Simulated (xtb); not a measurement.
C₄H₈BF, SMILES C(=C/B(C)C)/F. All values are semi-empirical tight-binding results from xtb (GFN2-xTB unless named), good for trends rather than for accurate numbers. Coordinates come from a GFN2-xTB optimisation. The structure was generated by enumeration; whether it is a known compound was not checked. Other conformers were not sampled.

| Item | Result |
|---|---|
| orbital gap | 3.74 eV |
| dipole moment | 1.64 D |
| zero-point energy | 69.3 kcal/mol |
| G − E(el) at 298.15 K (modified RRHO) | 48.8 kcal/mol |
| static polarisability (D4 model) | 62.1 bohr³ |
| solvation energy, GFN2-xTB/ALPB(water) | -1.6 kcal/mol |
| solvation energy, GFN2-xTB/ALPB(benzene) | -4.9 kcal/mol |

Computed IR lines (harmonic; lines under 4 % of the strongest left out, lines within 3 cm⁻¹ merged):
ν (cm⁻¹): 442 (w), 867 (s), 881 (m), 1017 (m), 1141 (vs), 1193 (vs), 1325 (w), 1382 (m), 1387 (w), 1656 (vs), 2989 (w), 2995 (w), 3029 (m), 3033 (w), 3038 (m), 3056 (m) (against the strongest line: vs over 80 %, s over 45 %, m over 15 %, w over 4 %, vw less)
